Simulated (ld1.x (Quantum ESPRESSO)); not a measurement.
# Ra (Z = 88), TM: configuration errors across variants

ld1.x (Quantum ESPRESSO) 7.5 input, shortened:

```
&input
   title='Ra', zed=88., rel=1, dft='PBE', iswitch=3,
   config='[Rn] 6d1 7s1 7p0'
 /
 &inputp
   pseudotype=2, tm=.true., lloc=0,
   nlcc=.true., rcore=1.85
 /
3
7P  2  1   0.00   0.00  3.40  3.40  0.0
6D  3  2   1.00   0.00  4.20  4.20  0.0
7S  1  0   1.00   0.00  3.05  3.05  0.0
 &test
   configts(1)='6d1 7s1 7p0'
 /
```

All-electron excitation energies from the reference (eV): (1) 6d0 7s2 7p0 -1.981; (2) 6d0 7s1 7p0 3.465; (3) 6d0 7s1.5 7p0 0.189; (4) 6d0 7s0 7p1 6.524; (5) 6d0 7s1 7p1 0.361; (6) 6d0 7s0 7p2 2.830; (7) 6d0.5 7s1.5 7p0 -0.993.

Tests that are not counted but printed errors over 1 eV. “wave 7s (bound): rc 3.05 bohr becomes 7s (bound): rc 2.76 bohr”: 6d0 7s1 7p0 (solver errors, printed error -6.9 eV).

3 further variants failed, have other tests or too few solved ones, and are left out.

A true bound ghost makes a file unfit for plane-wave use even where its test errors are small: the radial tests pick states by their node count and pass the ghost by. Where a test does run into it, the solver fails or the error is huge.

Errors AE − PS in meV (a dash: test not solved or not reliable):

| change | (1) | (2) | (3) | (4) | (5) | (6) | (7) | bound ghosts |
| --- | --- | --- | --- | --- | --- | --- | --- | --- |
| base | -5.3 | -19 | -7.5 | -79 | -22 | -71 | -0.6 | p |
| wave 7s (bound): rc 3.05 bohr becomes 7s (bound): rc 2.76 bohr | -9.8 | – | -5.0 | -89 | -18 | -72 | -1.6 | p, s (extra level of the local part) |
| wave 7s (bound): rc 3.05 bohr becomes 7s (bound): rc 3.12 bohr | -6.0 | -24 | -9.4 | -78 | -23 | -71 | -0.7 | p |
| wave 7s (bound): rc 3.05 bohr becomes 7s (bound): rc 3.72 bohr | -12 | -38 | -19 | -75 | -27 | -70 | -2.1 | p |
| wave 7s (bound): rc 3.05 bohr becomes 7s (bound): rc 3.92 bohr | -13 | -39 | -19 | -74 | -27 | -70 | -2.3 | p |
| wave 7s (bound): rc 3.05 bohr becomes 7s (bound): rc 4.32 bohr | -12 | -37 | -18 | -76 | -26 | -71 | -2.0 | p |
| wave 7s (bound): rc 3.05 bohr becomes 7s (bound): rc 4.64 bohr | -10 | -34 | -16 | -79 | -25 | -74 | -1.6 | p |

(1) Give the same row for: wave 7s (bound): rc 3.05 bohr becomes 7s (bound): rc 3.44 bohr.

Answers

(1) -10, -35, -16, -76, -26, -71, -1.6; bound ghosts: p.

Time and hardware: 8 timed runs behind this took 2 to 2.3 s of wall time each (median 2.1 s), on one thread (processor not recorded).
